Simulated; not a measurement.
**A barrier at the coupled-cluster level**

Start structure (CH₇FGaN, closed shell), relaxed at PBE0-D4/def2-TZVP:

```xyz
11
angstrom
Ga 0.0020 -0.4048 -0.4406
F 1.1158 -0.0175 -1.7595
C 0.7498 -0.8115 1.3055
N -1.7064 -0.3817 -1.0181
H 0.9740 2.3417 -0.5848
H 0.6027 2.6571 -0.0167
H 1.3969 0.0068 1.6248
H -0.0306 -0.9608 2.0519
H 1.3573 -1.7161 1.2451
H -2.5093 -0.5655 -0.4433
H -1.9522 -0.1478 -1.9645
```

The step: CH₅FGaN ([CH3][Ga]([NH2])[F]) + H₂ → CH₆GaN ([CH3][GaH][NH2]) + HF; bonds formed: Ga1–H6, F2–H5; bonds broken: Ga1–F2, H5–H6. Program: an electronic-structure code. Basis: def2-TZVPP and def2-QZVPP. Cores are frozen in the correlated methods. Filled d shells of the heavier atoms are correlated. The def2 sets are not built for correlating such inner shells, so the correlated values are less sure here. Extrapolation: Hartree–Fock as exp(−7.88 √X), correlation as X^−2.97. Energies below are by CCSD(T) at an estimated basis limit (MP2 extrapolated from triple and quadruple zeta, plus CCSD(T) − MP2 in triple zeta).

(1) What are the electronic barrier and the energy of the step, from the start structure to the end structure? (Judge from chemistry; the value comes from the calculation.)

T1 diagnostic: at most 0.013.

Answers

(1) By the calculation: Barrier 29.39 kcal/mol; step energy 16.28 kcal/mol (uphill); reverse barrier, their difference, 13.12 kcal/mol. Barrier and step energy count from the start structure, the reverse barrier from the end structure.

The saddle point: One imaginary mode of 907i cm⁻¹.
```csv
pair,start (Å),saddle (Å),end (Å)
Ga1–H6,3.15,1.78,1.59
F2–H5,2.64,1.18,0.93
Ga1–F2,1.77,2.05,3.29
H5–H6,0.75,1.02,1.61
```

Zero-point energy (harmonic, PBE0-D4): ZPE is 47.14 kcal/mol at the start and 48.34 kcal/mol at the saddle, so the barrier goes from 29.39 to 30.59 kcal/mol.

Labels in which every atom is bracketed show which atoms are joined, not bond orders.

For scale, one of the runs: CCSD(T)/def2-TZVPP, 239 basis functions, launched by `dft run in.yaml --threads 8 --pin off --events-out ev --progress --plain --max-ram 19148MiB`. The run took 45 s on 8 CPU threads of an Intel Xeon Platinum 8488C (shared host), with 4.8 GiB of host memory at its peak.
